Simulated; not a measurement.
`C=CC[SiH2]F` + `C=C(S)S` → `C=C(S)S[SiH2]F` + propene  (ligand exchange at the Si–C bond)

Isolated molecules relaxed with PBE0-D4/def2-TZVP; ΔE leaves out vibrations. CCSD(T)/CBS is the MP2 limit (def2-TZVPP, def2-QZVPP) plus CCSD(T) − MP2 in def2-TZVPP, frozen cores. DFT in def2-TZVPP. One conformer a species, not always the lowest.

`C=CC[SiH2]F`:

Cartesian coordinates in Å:
```
C 0.553 -0.393 -1.865
C 0.917 -0.061 -0.632
C 0.147 0.833 0.281
Si -0.901 -0.245 1.392
F -1.587 0.642 2.540
H 1.143 -1.079 -2.461
H -0.342 0.016 -2.324
H 1.820 -0.503 -0.218
H -0.511 1.505 -0.277
H 0.811 1.447 0.897
H -0.067 -1.275 2.060
H -1.983 -0.886 0.607
```

`C=C(S)S`:

Z-matrix (Å, degrees):
```
C
C 1 1.331
H 1 1.083 2 121.6
H 1 1.082 2 120.4 3 179.4
S 2 1.756 1 126.0 3 3.5
S 2 1.759 1 120.6 3 -171.2
H 5 1.344 2 96.7 1 16.7
H 6 1.344 2 96.7 1 -142.9
```

`C=C(S)S[SiH2]F`:

```xyz
11

C    -0.843   -1.650    0.079
C    -0.453   -0.584    0.771
S    -1.604    0.368    1.700
S     1.243   -0.034    0.753
Si    1.109    1.124   -1.015
F     1.027    0.193   -2.311
H    -0.147   -2.180   -0.559
H    -1.866   -2.006    0.132
H    -0.708    0.909    2.539
H     2.360    1.911   -1.095
H    -0.118    1.948   -0.994
```

`C=CC`:

Cartesian coordinates in Å:
```
C 0.742 1.133 -0.292
C 0.168 -0.040 -0.516
C -0.630 -0.808 0.481
H 0.663 1.627 0.672
H 1.311 1.643 -1.060
H 0.276 -0.496 -1.498
H -1.649 -0.979 0.120
H -0.192 -1.796 0.658
H -0.688 -0.283 1.436
```

```csv
level,ΔE (kJ/mol),difference from CCSD(T)/CBS
PBE-D4,-62.6,-0.2
ωB97X-V,-61.2,1.2
ωB97M-V,-61.2,1.2
B2PLYP,-59.9,2.5
r2SCAN,-61.1,1.3
PBE0,-60.0,2.4
SCS-MP2/def2-TZVPP,-60.8,1.6
HF/def2-QZVPP,-59.6,2.8
MP2/def2-QZVPP,-63.8,-1.4
HF/CBS(def2),-59.6,2.8
CCSD(T)/CBS,-62.4,0
```

Largest T1 diagnostic among the species: 0.013.

The D4 term adds −5.2 kJ/mol with B3LYP and −3.0 kJ/mol with PBE0; it sums over pairs of atoms, weighted by their polarisabilities, and B3LYP, whose exchange is more repulsive, gets the larger term.

B3LYP here is the variant with VWN-RPA as its local correlation; programs differ in this.

CCSD(T)/CBS has its own doubt, a few kJ/mol and more with outer-core shells, so smaller differences from it don't rank the levels.

Wall-clock times of runs on species here (8 to 12 atoms): PBE-D4/def2-TZVPP single point (4 runs), 1.1 to 3.8 s each on 2 to 4 threads; B97M-V/def2-TZVPP single point (3 runs), 3.1 to 12 s each on 2 threads; MP2/def2-QZVPP single point (4 runs), 2.4 to 45 s each on 2 to 4 threads, plus one NVIDIA H100 GPU for one of the runs; PBE0-D4/def2-TZVP vibrational analysis (3 runs), 38 s to 2 min each on 2 threads, plus one NVIDIA H100 GPU for one of the runs. They ran on AMD EPYC 7R13 or Arm Neoverse V1 (where recorded). Some hosts and some GPUs were shared with other jobs. The program was a development build.
